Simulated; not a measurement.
`B[CH2][Zn][NH2]` + `C[SiH2]Cl` → `B[SiH](C)Cl` + `[CH3][Zn][NH2]`  (formal exchange of groups at a B–C bond)

Calculated with an electronic-structure code (gas phase, PBE0-D4/def2-TZVP geometries, no zero-point term in ΔE). CCSD(T)/CBS adds triple-zeta CCSD(T) − MP2 to the extrapolated MP2 energy (def2 sets, frozen cores). DFT in def2-TZVPP. Scalar relativity is left out up to krypton. One conformer a species, not always the lowest.

`B[CH2][Zn][NH2]`:

```xyz
10

B     0.833    1.425   -0.616
C     1.454    0.178   -0.061
Zn   -0.359   -0.572    0.247
N    -1.875   -1.493    0.632
H     0.521    2.332    0.110
H     0.542    1.502   -1.780
H     1.915   -0.555   -0.726
H     1.896    0.174    0.937
H    -2.457   -1.821   -0.124
H    -2.471   -1.170    1.380
```

`C[SiH2]Cl`:

Cartesian coordinates in Å:
```
C 0.892 -0.144 -0.452
Si -0.761 0.237 0.303
Cl -1.254 -1.226 1.669
H 1.159 0.628 -1.179
H 0.871 -1.108 -0.965
H 1.669 -0.178 0.315
H -1.834 0.262 -0.721
H -0.742 1.530 1.031
```

`B[SiH](C)Cl`:

```xyz
10

B    -0.284   -1.659    0.791
Si   -0.557    0.001   -0.291
C     0.657    1.395   -0.080
Cl   -0.223   -0.929   -2.131
H    -1.184   -2.414    1.007
H     0.818   -1.983    1.125
H    -1.943    0.537   -0.329
H     1.683    1.023   -0.113
H     0.531    2.144   -0.865
H     0.501    1.885    0.886
```

`[CH3][Zn][NH2]`:

Cartesian coordinates in Å:
```
C -1.036 -0.273 -1.225
Zn 0.175 0.032 0.242
N 1.257 0.232 1.694
H -0.863 -1.256 -1.670
H -0.908 0.479 -2.006
H -2.074 -0.238 -0.885
H 1.232 1.099 2.211
H 2.217 -0.074 1.639
```

(1) Is it downhill or uphill in electronic energy at CCSD(T)/CBS, and by how much? (An estimate is asked.)

(2) What do these levels give: PBE, BLYP, PBE0, MP2/def2-TZVPP, SCS-MP2/def2-TZVPP, HF/CBS(def2)? (An estimate is asked.)

Largest T1 diagnostic among the species: 0.014.

## Answers

(1) The program gave: Uphill: ΔE = +76.1 kJ/mol.

(2) Computed: PBE 73.8, BLYP 71.9, PBE0 76.1, MP2/def2-TZVPP 84.7, SCS-MP2/def2-TZVPP 81.4, HF/CBS(def2) 73.9 kJ/mol.

In def2-TZVPP, CCSD(T) changes the Hartree–Fock value by +5.7 kJ/mol (the triples alone add +2.3 kJ/mol) and MP2 changes it by +10.9 kJ/mol. From BLYP to BHLYP (50 % exact exchange), in def2-TZVPP and without D4, ΔE moves by +5.0 kJ/mol. Leaving LDA and LC-ωPBE aside and taking each functional with its dispersion term where it has one, the values, not all of them listed here, spread over 9.3 kJ/mol, from BLYP-D4 to PBE-QIDH. LDA lies +8.3 kJ/mol from PBE without D4.

Wall times of runs on species here (8 to 10 atoms): BLYP-D4/def2-TZVPP single point (4 runs), 1.1 to 3.1 s each on 2 to 4 threads; LC-wPBE/def2-TZVPP single point (3 runs), 1.2 to 3.6 s each on 2 to 4 threads; PBE0-D4/def2-TZVPP single point (4 runs), 1.3 to 4.1 s each on 2 to 4 threads; PBE0-D4/def2-TZVP relaxation (4 runs), 10 s to 2.1 min each on 2 to 4 threads; CCSD(T)/def2-TZVPP single point (2 runs), 33 s to 1.8 min each on 2 threads; PBE0-D4/def2-TZVP vibrational analysis (4 runs), 43 s to 2.7 min each on 2 to 4 threads. They ran on Arm Neoverse V1 or Arm Neoverse V2 (where recorded). Some hosts were shared with other jobs. The program was a development build.
